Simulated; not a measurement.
The numbers below are computed, except where a source is named.
Species: O III. Configuration: [He] 2s2 2p2.

Level of theory: non-relativistic Kohn-Sham, revTPSS, spin-polarised, spherical densities, point nucleus; open shells are filled with parallel spins first; meta-GGA in the generalised Kohn-Sham scheme (a radial shooting solver on a logarithmic mesh with Libxc functionals).

Energy parts (hartree):
total: -73.25825
kinetic: 73.10419
electron-nucleus: -165.72437
Hartree: 26.80972
exchange-correlation: -7.44779

Orbitals (lengths in bohr, moments of r in powers of bohr):
orbital  occ.  eigenvalue (hartree)    <r^2>
1s up       1             -20.65444  0.05360
1s down     1             -20.58540  0.05308
2s up       1              -2.24000    1.226
2s down     1              -2.05027    1.299
2p up       2              -1.65976    1.217

The highest occupied level is 2p up at -45.164 eV. For comparison, the ionisation energy in NIST's Atomic Spectra Database is 54.936 eV (semi-empirical). In exact Kohn-Sham theory the highest level is minus the ionisation energy, but local and semilocal functionals leave it too shallow, through self-interaction and a potential that decays too fast; potentials with the right tail come closer.

Empty levels of this run are not shown, since the potential may be unsettled where no density lies.

Run time: the calculation behind this took 0.16 s of wall time on one thread (processor not recorded).
